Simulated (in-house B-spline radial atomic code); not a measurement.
**One electron outside the [Xe] 4f14 5d10 core: Db²⁶⁺**

Computed with an all-electron radial atomic-structure program (B-spline basis), no-pair Dirac-Coulomb Hamiltonian, finite nucleus. Rungs: frozen-core Dirac-Hartree-Fock (DHF); Brueckner orbitals from the second-order correlation potential; the same with the Coulomb interaction screened by the core and the hole-particle interaction summed; Breit and QED terms from differences of relaxed Dirac-Fock atoms, where computed. Partial waves beyond l = 6 are extrapolated. The tables show a selection of states; those near core-excited levels, with erratic corrections or far from their DHF start are never shown.

Command:
```bash
python run_mb.py task.json out
```
Settings (nuclear radius in fm, box in bohr, cutoff in hartree):
```
basis_form          2
Z                   105
core_configuration  [Xe] 4f14 5d10
rms_radius          5.95995
mass_number         268
speed_of_light      137.036
box_radius          10.741
lmax                6
intervals           61
virtual_cutoff      22050.0
```

Cost of the run: 5.5 min on 1 thread of Arm Neoverse V1 (shared host).

Removal energies (eV):

| state | DHF | second order | screened | Breit + QED | final |
| --- | --- | --- | --- | --- | --- |
| 5f5/2 | 630.558 | 634.033 | 633.605 | - | - |
| 6s1/2 | 629.737 | ? | ? | ? | ? |
| 5f7/2 | 625.166 | 628.474 | 628.073 | - | - |
| 6p1/2 | 587.933 | ? | ? | ? | ? |
| 6p3/2 | 533.946 | 537.81 | 537.004 | -0.487 | 536.516 |

Q: What does correlation do to 6p1/2?

A: It adds 4.28 eV to the removal energy in second order and 3.427 eV with screening; Breit and QED add -1.07 eV, for a final 590.293 eV.

Q: What does correlation do to 6s1/2?

A: It adds 4.167 eV to the removal energy in second order and 3.35 eV with screening; Breit and QED add -1.17 eV, for a final 631.913 eV.

Magnetic hyperfine constants per unit nuclear g factor (MHz, nucleus as a uniformly magnetised ball; they apply to isotopes with nuclear spin):

```csv
state,DHF,+ core polarisation,+ Brueckner
6s1/2,1.163e+06,1.226e+06,1.234e+06
6p1/2,428200,450900,456200
6p3/2,19090,22580,23090
```
